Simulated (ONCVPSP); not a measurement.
## Building the ONCV potential for actinium (Ac) (PBE, scalar-relativistic).

ONCVPSP 4.0.1 was run on this input:

```
# ATOM AND REFERENCE CONFIGURATION
# atsym  z   nc   nv     iexc    psfile
  Ac 89.00   13    4        4      upf
#
#   n    l    f
    1    0    2.00
    2    0    2.00
    2    1    6.00
    3    0    2.00
    3    1    6.00
    3    2   10.00
    4    0    2.00
    4    1    6.00
    4    2   10.00
    4    3   14.00
    5    0    2.00
    5    1    6.00
    5    2   10.00
    6    0    2.00
    6    1    6.00
    6    2    1.00
    7    0    2.00
#
# PSEUDOPOTENTIAL AND OPTIMIZATION
# lmax
    3
#
#   l,   rc,      ep,       ncon, nbas, qcut
    0    3.05    0.00    4    8    3.00
    1    2.85    0.00    4    7    5.70
    2    3.00    0.00    4    8    2.70
    3    3.05    0.30    3    7    4.20
#
# LOCAL POTENTIAL
# lloc, lpopt,  rc(5),   dvloc0
    4    5    2.15    6.00
#
# VANDERBILT-KLEINMAN-BYLANDER PROJECTORs
# l, nproj, debl
    0    2    0.60
    1    2    1.50
    2    2    3.20
    3    2    0.50
#
# MODEL CORE CHARGE
# icmod, fcfact, rcfact
    1    0.55    0.00
#
# LOG DERIVATIVE ANALYSIS
# epsh1, epsh2, depsh
   -3.00    5.00    0.02
#
# OUTPUT GRID
# rlmax, drl
    6.00    0.01
#
# TEST CONFIGURATIONS
# ncnf
    4
# nvcnf
#   n    l    f
    4
    6    0    2.00
    6    1    6.00
    6    2    1.00
    7    0    1.00
#
    4
    6    0    2.00
    6    1    6.00
    6    2    1.00
    7    0    0.00
#
    4
    6    0    2.00
    6    1    6.00
    6    2    0.00
    7    0    0.00
#
    4
    6    0    2.00
    6    1    6.00
    6    2    1.50
    7    0    1.50
#
```

Command:

```bash
oncvpsp.x < Ac.dat > Ac.out
```

Output (shortened: citation, most of the input echo, consistency checks and plot data are left out):

```
ONCVPSP  (Optimized Norm-Conservinng Vanderbilt PSeudopotential)
scalar-relativistic version 4.0.1

#   n    l    f        energy (Ha)
    1    0    2.00    -3.9367596E+03
    2    0    2.00    -7.2674669E+02
    2    1    6.00    -6.0996297E+02
    3    0    2.00    -1.8122699E+02
    3    1    6.00    -1.4853843E+02
    3    2   10.00    -1.1881101E+02
    4    0    2.00    -4.5031285E+01
    4    1    6.00    -3.4345182E+01
    4    2   10.00    -2.3124342E+01
    4    3   14.00    -1.1052745E+01
    5    0    2.00    -9.6571554E+00
    5    1    6.00    -6.4360339E+00
    5    2   10.00    -2.9446859E+00
    6    0    2.00    -1.4915869E+00
    6    1    6.00    -7.3944880E-01
    6    2    1.00    -8.2770368E-02
    7    0    2.00    -1.4497874E-01

Reference configufation results
  iterations    26
  all-electron total energy (Ha)   -2.57038766D+04

Begin loop to  construct optimized pseudo wave functions
and semi-local pseudopoentials for all angular momenta

Calculating optimized projector #   1

 for l=   0

    Fraction of norm inside rc  0.989631
    Optimizing pswf for qcut=   3.00 a_B^-1,  ecut=   4.49 Ha
    Residual kinetic energy error=  2.34D-05 Ha

    Energy error per electron        Cutoff
         Ha          eV             Ha
         0.01000     0.27211        2.02
         0.00100     0.02721        2.65
         0.00010     0.00272        3.54
         0.00001     0.00027       12.29

Calculating optimized projector #   2

 for l=   0

    Fraction of norm inside rc  0.173675
    Optimizing pswf for qcut=   3.00 a_B^-1,  ecut=   4.49 Ha
    Residual kinetic energy error=  2.60D-04 Ha

    Energy error per electron        Cutoff
         Ha          eV             Ha
         0.01000     0.27211        1.63
         0.00100     0.02721        2.66
         0.00010     0.00272        8.77
         0.00001     0.00027       23.68

   Wellstate for l =  1  n =  8
     eigenvalue =   0.7606
     asymptotic potential =   1.2606
     half-point radius =  5.9565

Calculating optimized projector #   1

 for l=   1

    Fraction of norm inside rc  0.902259
    Optimizing pswf for qcut=   5.70 a_B^-1,  ecut=  16.24 Ha
    Residual kinetic energy error=  4.62D-08 Ha

    Energy error per electron        Cutoff
         Ha          eV             Ha
         0.01000     0.27211        3.12
         0.00100     0.02721        8.25
         0.00010     0.00272       10.55
         0.00001     0.00027       12.43

Calculating optimized projector #   2

 for l=   1

    Fraction of norm inside rc  0.157221
    Optimizing pswf for qcut=   5.70 a_B^-1,  ecut=  16.24 Ha
    Residual kinetic energy error=  1.24D-07 Ha

    Energy error per electron        Cutoff
         Ha          eV             Ha
         0.01000     0.27211        3.91
         0.00100     0.02721        9.18
         0.00010     0.00272       11.63
         0.00001     0.00027       13.41

   Wellstate for l =  2  n =  9
     eigenvalue =   3.1172
     asymptotic potential =   3.6172
     half-point radius =  4.8721

Calculating optimized projector #   1

 for l=   2

    Fraction of norm inside rc  0.422554
    Optimizing pswf for qcut=   2.70 a_B^-1,  ecut=   3.65 Ha
    Residual kinetic energy error=  1.09D-03 Ha

    Energy error per electron        Cutoff
         Ha          eV             Ha
         0.01000     0.27211        2.56
         0.00100     0.02721        3.76
         0.00010     0.00272        7.49
         0.00001     0.00027       22.18

Calculating optimized projector #   2

 for l=   2

    Fraction of norm inside rc  0.213113
    Optimizing pswf for qcut=   2.70 a_B^-1,  ecut=   3.65 Ha
    Residual kinetic energy error=  6.48D-01 Ha

    Energy error per electron        Cutoff
         Ha          eV             Ha
         0.01000     0.27211        5.84
         0.00100     0.02721        8.32
         0.00010     0.00272       15.66
         0.00001     0.00027       26.18

WARNING wellstate: localized bound state found for n= 5 l= 3
WARNING this state with energy  0.00110515
WARNING will be used for the first projector

   Wellstate for l =  3  n =  6
     eigenvalue =   0.5011
     asymptotic potential =   1.0011
     half-point radius =  5.1714

Calculating optimized projector #   1

 for l=   3

    Fraction of norm inside rc  0.808169
    Optimizing pswf for qcut=   4.20 a_B^-1,  ecut=   8.82 Ha
    Residual kinetic energy error=  1.50D-03 Ha

    Energy error per electron        Cutoff
         Ha          eV             Ha
         0.01000     0.27211        7.46
         0.00100     0.02721       10.56
         0.00010     0.00272       73.98

Calculating optimized projector #   2

 for l=   3

    Fraction of norm inside rc  0.226576
    Optimizing pswf for qcut=   4.20 a_B^-1,  ecut=   8.82 Ha
    Residual kinetic energy error=  5.61D-03 Ha

    Energy error per electron        Cutoff
         Ha          eV             Ha
         0.01000     0.27211        8.50
         0.00100     0.02721       14.70
         0.00010     0.00272       30.24
         0.00001     0.00027       48.37

Construct Vanderbilt / Kleinmman-Bylander projectors

B matrix Hermiticity error, ll=   0
   1   2    1.1101E-04

  Orthonormal projector coefficients -2.2662E+00  9.3598E-01

B matrix Hermiticity error, ll=   1
   1   2   -1.2414E-04

  Orthonormal projector coefficients -1.6961E+00  9.2862E-01

B matrix Hermiticity error, ll=   2
   1   2    1.1810E-04

  Orthonormal projector coefficients -1.2503E+00  4.6441E-01

B matrix Hermiticity error, ll=   3
   1   2    5.2634E-05

  Orthonormal projector coefficients -4.0017E+00 -1.3979E+00

Model core correction analysis
  based on d2Exc/dn_idn_j

d2excae - all-electron derivatives

   -2.400479D-02   -1.912533D-02   -4.546745D-03   -1.297676D-03
   -1.917724D-02   -2.073055D-02   -8.048839D-03   -1.439362D-03
   -4.848528D-03   -8.825396D-03   -6.604014D-03   -1.766828D-03
   -1.634044D-03   -2.460655D-03   -2.673504D-03   -1.235280D-03

d2excps - pseudofunction derivatives with no core correction

   -4.359229D-02   -2.284800D-02   -5.006938D-03   -3.495452D-03
   -2.290173D-02   -2.328674D-02   -8.561106D-03   -1.800043D-03
   -5.311077D-03   -9.343350D-03   -6.711800D-03   -1.840172D-03
   -3.835640D-03   -2.828835D-03   -2.753711D-03   -1.480702D-03

rms 2nd derivative error    5.177580E-03

Polynomial model core charge

d2excps - pseudofunction derivatives with core correction

   -1.813564D-02   -1.565972D-02   -4.452493D-03   -1.055486D-03
   -1.571138D-02   -2.041500D-02   -8.419684D-03   -1.245288D-03
   -4.754227D-03   -9.196197D-03   -6.736572D-03   -1.788318D-03
   -1.391804D-03   -2.266552D-03   -2.695134D-03   -1.216359D-03

rms 2nd derivative error    1.921483E-03

Pseudoatom total energy  -30.294757

Diagnostic tests using Vanderbilt-Kleinman-Bylander pseudopotentials
  1 or more projectors used as specified by nproj input data

   l    rcore       rmatch      e in        delta e   norm test  slope test

   0   3.0614095   3.1543605  -1.4915869   0.0000005   1.0001471   1.0001358
   0   3.0614095   3.1543605  -0.1449787   0.0000002   1.0000129   1.0000095

   1   2.8664452   2.9534767  -0.7394488   0.0000002   1.0000850   1.0000873
   1   2.8664452   2.9534767   0.7605512   0.0000099   1.0001114   1.0001114

   2   3.0069589   3.0982566  -0.0827704   0.0000003   1.0000159   1.0000178
   2   3.0069589   3.0982566   3.1172296   0.0000125   1.0001075   1.0001075

   3   3.0614095   3.1543605   0.0011051  -0.0000894   0.9996808   0.9996808
   3   3.0614095   3.1543605   0.5011051  -0.0001432   1.0005077   1.0005077

 Testing for bound ghosts
   n   l    E NL Schr. Eq   E Basis Diag.   E Cutoff

   1   0       -1.491586       -1.491578     28.40
   2   0       -0.144979       -0.141534     28.40

   2   1       -0.739449       -0.739412     27.26

   3   2       -0.082770       -0.080418     38.01

 Testing for highly-localized positive-energy ghosts
       l    <radius>/rc     E Basis Diag.   E Cutoff

Test configuration 0

   n   l     f        eae           eps        diff
   1   0  2.0000-3936.75964276
   2   0  2.0000 -726.74668647
   2   1  6.0000 -609.96296862
   3   0  2.0000 -181.22699204
   3   1  6.0000 -148.53842503
   3   2 10.0000 -118.81100840
   4   0  2.0000  -45.03128508
   4   1  6.0000  -34.34518221
   4   2 10.0000  -23.12434158
   4   3 14.0000  -11.05274549
   5   0  2.0000   -9.65715540
   5   1  6.0000   -6.43603385
   5   2 10.0000   -2.94468589
   6   0  2.0000   -1.49158693   -1.49158639    5.35D-07
   6   1  6.0000   -0.73944880   -0.73944859    2.12D-07
   6   2  1.0000   -0.08277037   -0.08277007    2.99D-07
   7   0  2.0000   -0.14497874   -0.14497854    1.99D-07

    Total energies and differences
      AE_ref= -2.57038766D+04  AE_tst= -2.57038766D+04  dif=  0.00D+00
      PS_ref= -3.02947568D+01  PS_tst= -3.02947568D+01  dif=  6.75D-13
      PSP excitation error= -6.75D-13

Test configuration 1

   n   l     f        eae           eps        diff
   1   0  2.0000-3936.97444227
   2   0  2.0000 -726.96091656
   2   1  6.0000 -610.17719622
   3   0  2.0000 -181.44124361
   3   1  6.0000 -148.75267554
   3   2 10.0000 -119.02522792
   4   0  2.0000  -45.24551349
   4   1  6.0000  -34.55939204
   4   2 10.0000  -23.33852785
   4   3 14.0000  -11.26693063
   5   0  2.0000   -9.87109469
   5   1  6.0000   -6.64983989
   5   2 10.0000   -3.15813610
   6   0  2.0000   -1.70407783   -1.70634408   -2.27D-03
   6   1  6.0000   -0.95085297   -0.95099530   -1.42D-04
   6   2  1.0000   -0.27369279   -0.27345377    2.39D-04
   7   0  1.0000   -0.31870128   -0.31893821   -2.37D-04

    Total energies and differences
      AE_ref= -2.57038766D+04  AE_tst= -2.57036466D+04  dif=  2.30D-01
      PS_ref= -3.02947568D+01  PS_tst= -3.00645621D+01  dif=  2.30D-01
      PSP excitation error= -1.60D-04

Test configuration 2

   n   l     f        eae           eps        diff
   1   0  2.0000-3937.22573634
   2   0  2.0000 -727.21147405
   2   1  6.0000 -610.42774363
   3   0  2.0000 -181.69177052
   3   1  6.0000 -149.00319744
   3   2 10.0000 -119.27572272
   4   0  2.0000  -45.49592035
   4   1  6.0000  -34.80975974
   4   2 10.0000  -23.58885545
   4   3 14.0000  -11.51725124
   5   0  2.0000  -10.12084807
   5   1  6.0000   -6.89931924
   5   2 10.0000   -3.40697541
   6   0  2.0000   -1.95050922   -1.95653233   -6.02D-03
   6   1  6.0000   -1.19388860   -1.19449003   -6.01D-04
   6   2  1.0000   -0.49092224   -0.49043850    4.84D-04

    Total energies and differences
      AE_ref= -2.57038766D+04  AE_tst= -2.57032332D+04  dif=  6.43D-01
      PS_ref= -3.02947568D+01  PS_tst= -2.96505088D+01  dif=  6.44D-01
      PSP excitation error= -7.90D-04

Test configuration 3

psatom: WARNING lschvkbb convergence error n,l,iter=   3   2   4
ea(ii),et,emin,emax -8.947420E-02 -9.842162E-02 -9.842162E-02 -9.842162E-02
run_config: WARNING for fully non-local PS atom, stg. 1
 WARNING no output for configuration 4

Test configuration 4

   n   l     f        eae           eps        diff
   1   0  2.0000-3936.74431956
   2   0  2.0000 -726.73051259
   2   1  6.0000 -609.94680784
   3   0  2.0000 -181.21092750
   3   1  6.0000 -148.52236559
   3   2 10.0000 -118.79488178
   4   0  2.0000  -45.01532967
   4   1  6.0000  -34.32922573
   4   2 10.0000  -23.10836722
   4   3 14.0000  -11.03677835
   5   0  2.0000   -9.64125546
   5   1  6.0000   -6.42012630
   5   2 10.0000   -2.92859872
   6   0  2.0000   -1.47570584   -1.47809790   -2.39D-03
   6   1  6.0000   -0.72543184   -0.72571708   -2.85D-04
   6   2  1.5000   -0.07474848   -0.07457837    1.70D-04
   7   0  1.5000   -0.13905748   -0.13924239   -1.85D-04

    Total energies and differences
      AE_ref= -2.57038766D+04  AE_tst= -2.57038451D+04  dif=  3.16D-02
      PS_ref= -3.02947568D+01  PS_tst= -3.02630235D+01  dif=  3.17D-02
      PSP excitation error= -1.55D-04
```

The run took about 6.9 s on one core of a shared server CPU.
